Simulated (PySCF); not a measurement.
## Ionisation energy along the 10-electron series

Calculated with PySCF 2.14 and a two-component X2C-1e Hamiltonian (Gaussian nucleus, no Breit or QED terms), each ion in its own even-tempered basis scaled to its charge; GMP2 freezes nothing and drops the highest virtual spinors. Values in eV. NIST values: (m) measured, (s) semi-empirical, (t) theoretical.

| ion | configuration | GHF (spin-free) | GMP2 (spin-free) | GHF (screened spin-orbit) | GMP2 (screened spin-orbit) | NIST |
| --- | --- | --- | --- | --- | --- | --- |
| Bh⁹⁷⁺ | [Ne] | 37255.3 | 37257.3 | 35257.5 | 35259.4 | 35200 ± 400 (t) |
| Hs⁹⁸⁺ | [Ne] | 38068.1 | 38070.1 | 35985.6 | 35987.5 | 35900 ± 500 (t) |
| Mt⁹⁹⁺ | [Ne] | 38892.1 | 38894.1 | 36721.9 | 36723.8 | 36700 ± 500 (t) |

Between Z = 107 and Z = 109 the GMP2 (screened spin-orbit) value grows as Z to the power 2.20.
